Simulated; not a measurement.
Reactions of BH₇Si₂, SMILES `[SiH3]B[SiH3]`.

Calculated with an electronic-structure code (gas phase, PBE0-D4/def2-TZVP geometries, no zero-point term in ΔE). CCSD(T)/CBS adds triple-zeta CCSD(T) − MP2 to the extrapolated MP2 energy (def2 sets, frozen cores). This one scheme is used for every species. DFT in def2-TZVPP. B3LYP here is the variant with VWN-RPA as its local correlation; programs differ in this. One conformer a species, not always the lowest.

| reaction | PBE0-D4 (kJ/mol) | B3LYP-D4 (kJ/mol) | ωB97M-V (kJ/mol) | CCSD(T)/CBS(def2) (kJ/mol) |
| --- | --- | --- | --- | --- |
| `[SiH3]B[SiH3]` + `N=C1[SiH2]C1F` → `F[SiH2]B[SiH3]` + `N=C1C[SiH2]1` | -223 | -228 | -233 | -241 |
| `[SiH3]B[SiH3]` + H₂O → `OB[SiH3]` + SiH₄ | -148 | -159 | -161 | -150 |
| `[SiH3]B[SiH3]` + HCl → `[SiH3]BCl` + SiH₄ | -107 | -113 | -115 | -111 |
| `[SiH3]B[SiH3]` + `C#CNC` → `C#CN[SiH3]` + `CB[SiH3]` | -131 | -139 | -144 | -141 |
| `[SiH3]B[SiH3]` + H–F → `FB[SiH3]` + SiH₄ | -143 | -157 | -158 | -146 |
| `[SiH3]B[SiH3]` + `CS[SiH3]` → `[SiH3]BCS[SiH3]` + SiH₄ | -17 | -21 | -24 | -20 |
| `[SiH3]B[SiH3]` + `CC(=N)C=O` → `C[SiH2]B[SiH3]` + `N=CC=O` | -12 | -13 | -14 | -14 |
| `[SiH3]B[SiH3]` + `C=C(O)F` → `C=C(F)B[SiH3]` + `O[SiH3]` | -151 | -169 | -168 | -175 |
| `[SiH3]B[SiH3]` + `BOCF` → `BOC(F)B[SiH3]` + SiH₄ | 8 | -1 | -3 | 2 |
| `[SiH3]B[SiH3]` + `B[SiH](C)S` → `B[SiH](C)B[SiH3]` + `[SiH3]S` | -3 | -1 | 0 | -1 |

Largest T1 diagnostic: 0.015, for `B[SiH](C)B[SiH3]`.

Wall times of runs on species here (2 to 15 atoms): PBE0-D4/def2-TZVPP single point (27 runs), 0.15 to 8.5 s each; PBE0-D4/def2-TZVP vibrational analysis (23 runs), 0.8 s to 5.8 min each. They ran on 2 to 4 threads of various AMD EPYC, Arm Neoverse and Intel Xeon processors (where recorded). Some hosts were shared with other jobs. The program was a development build.
